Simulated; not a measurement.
Sc2+, 19 electrons, occupied as [Ar] 3d0.5 4s0.5 (fractional occupations, a model configuration). All-electron calculation, scalar-relativistic Kohn-Sham, r2SCAN, spin-polarised, spherical densities, finite nucleus; open shells are filled with parallel spins first; meta-GGA in the generalised Kohn-Sham scheme; Fermi nuclear charge, rms radius 3.5459 fm. Program: a radial shooting solver on a logarithmic mesh with Libxc functionals.

X-ray form factor f0, the Fourier transform of the density (f0(0) = 19):

| sin(theta)/lambda (1/angstrom) | f0 (electrons) |
|---|---|
| 0.05 | 18.651 |
| 0.1 | 17.724 |
| 0.15 | 16.470 |
| 0.2 | 15.095 |
| 0.25 | 13.722 |
| 0.3 | 12.425 |
| 0.4 | 10.239 |
| 0.5 | 8.697 |
| 0.6 | 7.684 |
| 0.8 | 6.456 |
| 1 | 5.500 |
| 1.25 | 4.349 |
| 1.5 | 3.355 |
| 2 | 2.093 |

Cost: the run behind this took 0.13 s of wall time on one thread (processor not recorded).
